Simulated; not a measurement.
Reactions of C$_{2}$H$_{7}$AlSi (`[AlH2][CH]1C[SiH2]1`).

Gas-phase electronic energies from the program, PBE0-D4/def2-TZVP geometries. CCSD(T)/CBS is the MP2 limit (def2-TZVPP, def2-QZVPP) plus CCSD(T) − MP2 in def2-TZVPP, frozen cores. This one scheme is used for every species, atoms too. Functionals use def2-TZVPP. No spin–orbit coupling; open shells (•) take unrestricted orbitals. Spin–orbit coupling would lower the free atoms: a little for Al, C, Si. def2 core potentials past Kr. Bonds to I are less sure, by a few kJ/mol each and by 10 to 20 or more in all where they break to atoms, as the def2 sets lack core-valence functions. One conformer a species, not always the lowest. Close contacts that the SMILES don't draw, and that count in the energies: H···Al 2.01 Å in `[AlH2][S][AlH][SiH3]`.

| reaction | HF/CBS(def2) (kcal/mol) | PBE0-D4 (kcal/mol) | revPBE-D4 (kcal/mol) | MP2/CBS(def2) (kcal/mol) |
| --- | --- | --- | --- | --- |
| `[AlH2][CH]1C[SiH2]1` + `O[SiH2][AlH2]` → `[AlH2][O][SiH2][AlH2]` + `C1C[SiH2]1` | -38.6 | -29.9 | -28.5 | -31.4 |
| `[AlH2][CH]1C[SiH2]1` → `C[CH]1[AlH][SiH2]1` | 10.6 | 6.9 | 6.7 | 11.0 |
| `[AlH2][CH]1C[SiH2]1` + HI → `[AlH2][I]` + `C1C[SiH2]1` | -36.9 | -31.0 | -28.9 | -32.5 |
| `[AlH2][CH]1C[SiH2]1` + `C=C=N` → `C=C=[N][AlH2]` + `C1C[SiH2]1` | -28.6 | -21.7 | -20.8 | -23.2 |
| `[AlH2][CH]1C[SiH2]1` + NH₃ → `NC1C[SiH2]1` + `[AlH3]` | 21.6 | 25.9 | 24.9 | 28.4 |
| `[AlH2][CH]1C[SiH2]1` + `[SiH3][AlH][SH]` → `[AlH2][S][AlH][SiH3]` + `C1C[SiH2]1` | -21.5 | -25.7 | -24.5 | -24.8 |
| `[AlH2][CH]1C[SiH2]1` → Al• + 2 C• + 7 H• + Si• | 654.9 | 872.3 | 862.9 | 879.1 |
| `[AlH2][CH]1C[SiH2]1` + H₂ → `C1C[SiH2]1` + `[AlH3]` | -5.7 | 3.1 | 4.7 | 5.4 |
| `[AlH2][CH]1C[SiH2]1` + `NCS` → `[AlH2][NH]CS` + `C1C[SiH2]1` | -21.5 | -17.9 | -18.1 | -18.6 |
| `[AlH2][CH]1C[SiH2]1` + `FBF` → `F[B](F)[AlH2]` + `C1C[SiH2]1` | 12.7 | 13.8 | 13.2 | 17.9 |

(1) Give the CCSD(T)/CBS values in the same order. (Best estimate.)

Largest T1 diagnostic: 0.018, for Al•.

Results:

(1) The calculation gave: -31.7, 9.2, -31.4, -22.1, 26.8, -24.3, 873.5, 3.4, -18.6, 15.2 kcal/mol.

Wall times of runs on species here (2 to 11 atoms): revPBE-D4/def2-TZVPP single point (19 runs), 0.1 to 5.5 s each; PBE-D4/def2-TZVPP single point (19 runs), 0.1 to 6 s each; CCSD(T)/def2-QZVPP single point (7 runs), 0.15 to 54 s each; PBE0-D4/def2-TZVP relaxation (19 runs), 0.15 s to 2.3 min each; CCSD(T)/def2-TZVPP single point (19 runs), 0.1 s to 10 min each; PBE0-D4/def2-TZVP vibrational analysis (19 runs), 0.15 s to 4.4 min each. They ran on 2 to 4 threads of various AMD EPYC, Arm Neoverse and Intel Xeon processors (where recorded). Some hosts were shared, and the program was a development build.
